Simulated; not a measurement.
Values are calculated unless marked as measured or tabulated.
All-electron atom: Bh V in [Rn] 5f14 6d3 (the NIST ground configuration).

Level of theory: scalar-relativistic Kohn-Sham, PBE, spin-polarised, spherical densities, point nucleus; open shells are filled with parallel spins first (spin-orbit coupling, left out, can overturn this in heavy ions) (a radial shooting solver on a logarithmic mesh with Libxc functionals).

Energy parts (hartree):
total: -41565.8810
kinetic: 53652.2529
electron-nucleus: -109439.8724
Hartree: 14846.9262
exchange-correlation: -625.1877

Orbitals (lengths in bohr, moments of r in powers of bohr; r(90%) holds 90 % of the orbital's charge):
orbital  occ.  eigenvalue (hartree)       <r^4>  r(90%)
1s down     1             -6278.156   8.163e-08  0.0201
1s up       1             -6278.156   8.163e-08  0.0201
2s up       1             -1251.233  0.00001027  0.0704
2s down     1             -1251.229  0.00001027  0.0704
2p up       3             -964.5961  0.00001161  0.0725
2p down     3             -964.5930  0.00001161  0.0725
3s up       1             -331.7758   0.0003642   0.171
3s down     1             -331.7748   0.0003642   0.171
3p up       3             -254.8828   0.0005121   0.187
3p down     3             -254.8818   0.0005121   0.187
3d up       5             -204.6634   0.0004077   0.177
3d down     5             -204.6612   0.0004077   0.177
4s up       1             -93.18482    0.006890   0.355
4s down     1             -93.18218    0.006890   0.355
4p up       3             -68.31079     0.01077   0.397
4p down     3             -68.30847     0.01077   0.397
4d up       5             -49.17522     0.01312   0.419
4d down     5             -49.17239     0.01312   0.419
4f up       7             -30.72899     0.01240   0.415
4f down     7             -30.72634     0.01240   0.415
5s up       1             -24.02352      0.1044   0.696
5s down     1             -24.01697      0.1044   0.697
5p up       3             -15.89127      0.1872   0.807
5p down     3             -15.88578      0.1872   0.807
5d up       5              -9.09737      0.3379   0.938
5d down     5              -9.09206      0.3367   0.937
6s up       1              -5.16288       2.117    1.48
6s down     1              -5.13017       2.068    1.47
6p up       3              -3.14634       5.370    1.87
6p down     3              -3.08156       5.226    1.86
5f up       7              -2.87422       1.169    1.27
5f down     7              -2.85858       1.122    1.26
6d up       3              -1.58903       21.06    2.65
7s up       0              -1.54410       51.71    3.30
6d down     0              -1.50036       21.39    2.66
7s down     0              -1.46361       52.91    3.31
7p up       0              -1.08921       132.7    4.18

The highest occupied level is 6d up at -43.240 eV. Spin moment in Bohr magnetons: 3. The density falls to 0.001 e/bohr^3 at r = 3.40 bohr. For comparison, the ionisation energy in NIST's Atomic Spectra Database is 49.0 eV (semi-empirical). In exact Kohn-Sham theory the highest level is minus the ionisation energy, but local and semilocal functionals leave it too shallow, through self-interaction and a potential that decays too fast; potentials with the right tail come closer.

Cost: the run behind this needed 0.32 s on one thread (processor not recorded).
